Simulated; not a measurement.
Species: Pa75+. Configuration: [He] 2s2 2p5 3s2 3p4 4p1 (not the ground configuration). Calculated with a radial shooting solver on a logarithmic mesh with Libxc functionals: scalar-relativistic Kohn-Sham, HCTH/407, spin-unpolarised, spherical densities, finite nucleus; Fermi nuclear charge, rms radius 5.6995 fm.

Unscreened Slater integrals over Kohn-Sham orbitals (hartree).

integral     value
F0(4p,4p)   3.3167
F2(4p,4p)   1.6958
F0(4p,3p)   4.0830
F2(4p,3p)   1.3652
G0(4p,3p)  0.37676
G2(4p,3p)  0.44863
F0(4p,3s)   4.0798
G1(4p,3s)  0.39758
F0(4p,2p)   4.7876
F2(4p,2p)  0.79041
G0(4p,2p)  0.27128
G2(4p,2p)  0.33245
F0(3p,3p)   6.3806
F2(3p,3p)   3.1697
F0(3p,3s)   6.3842
G1(3p,3s)   4.1440
F0(3p,2p)   8.4483
F2(3p,2p)   2.2057
G0(3p,2p)  0.89309
G2(3p,2p)  0.99106
F0(3s,3s)   6.4041
F0(3s,2p)   8.3500
G1(3s,2p)  0.89568
F0(2p,2p)   17.129
F2(2p,2p)   8.0597

Derived for the open shells (J is the average intra-shell exchange parameter used in DFT+U). 2p: J = F2/5 = 1.612 hartree. 3p: J = F2/5 = 0.6339 hartree. 4p: J = F2/5 = 0.3392 hartree.

Time and hardware: the calculation behind this took 0.1 s on one thread (processor not recorded).
